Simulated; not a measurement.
Task: Species: Am35+. Configuration: [Kr] 4d10 4f14. Calculated with a radial shooting solver on a logarithmic mesh with Libxc functionals: scalar-relativistic Kohn-Sham, LDA (Slater exchange, VWN5 correlation), spin-polarised, spherical densities, finite nucleus; Fermi nuclear charge, rms radius 5.9048 fm. Some entries of the table are withheld. Estimate them.

orbital,occ.,eigenvalue (hartree),<r^2> (bohr^2)
1s,2,-4646.970,0.0002392
2s,2,-913.0864,0.003555
2p,6,(1),0.003228
3s,2,-262.4596,0.02271
3p,6,(2),(3)
3d,10,-184.3767,(4)
4s,2,-96.26445,0.1021
4p,6,-82.08675,0.1188
4d,10,-68.51519,0.1263
4f,14,-54.51559,(5)

Result: 
(1) 2p eigenvalue (hartree): -758.0858
(2) 3p eigenvalue (hartree): -219.6877
(3) 3p <r^2> (bohr^2): 0.02460
(4) 3d <r^2> (bohr^2): 0.02049
(5) 4f <r^2> (bohr^2): 0.1169

Run time: the calculation behind this took 0.19 s (wall time) on one thread (processor not recorded).
